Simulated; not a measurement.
The lawrencium ion Lr4+, 99 electrons, occupied as [Rn] 5f13. Method: Dirac Kohn-Sham, BLYP, spin-unpolarised, spherical densities, point nucleus; open shells fill j = l - 1/2 first; computed with a radial shooting solver on a logarithmic mesh with Libxc functionals.

Unscreened Slater integrals over Kohn-Sham orbitals (hartree). Large and small components are both included.

| integral | value |
|---|---|
| F0(5f7/2,5f7/2) | 0.93741 |
| F2(5f7/2,5f7/2) | 0.46757 |
| F4(5f7/2,5f7/2) | 0.30664 |
| F6(5f7/2,5f7/2) | 0.22575 |
| F0(5f7/2,5f5/2) | 0.95026 |
| F2(5f7/2,5f5/2) | 0.47412 |
| F4(5f7/2,5f5/2) | 0.31110 |
| G2(5f7/2,5f5/2) | 0.47317 |
| G4(5f7/2,5f5/2) | 0.31059 |
| G6(5f7/2,5f5/2) | 0.22875 |
| F0(5f7/2,6p3/2) | 0.68901 |
| F2(5f7/2,6p3/2) | 0.28529 |
| G2(5f7/2,6p3/2) | 0.16273 |
| G4(5f7/2,6p3/2) | 0.12372 |
| F0(5f7/2,6p1/2) | 0.78393 |
| G4(5f7/2,6p1/2) | 0.18596 |
| F0(5f5/2,5f5/2) | 0.96367 |
| F2(5f5/2,5f5/2) | 0.48138 |
| F4(5f5/2,5f5/2) | 0.31616 |
| F0(5f5/2,6p3/2) | 0.69338 |
| F2(5f5/2,6p3/2) | 0.28129 |
| G2(5f5/2,6p3/2) | 0.15372 |
| G4(5f5/2,6p3/2) | 0.11792 |
| F0(5f5/2,6p1/2) | 0.79057 |
| G2(5f5/2,6p1/2) | 0.24456 |
| F0(6p3/2,6p3/2) | 0.59432 |
| F2(6p3/2,6p3/2) | 0.32658 |
| F0(6p3/2,6p1/2) | 0.64094 |
| G2(6p3/2,6p1/2) | 0.31635 |
| F0(6p1/2,6p1/2) | 0.70735 |

Timing: the calculation behind this took 0.28 s (wall time) on one thread (processor not recorded).
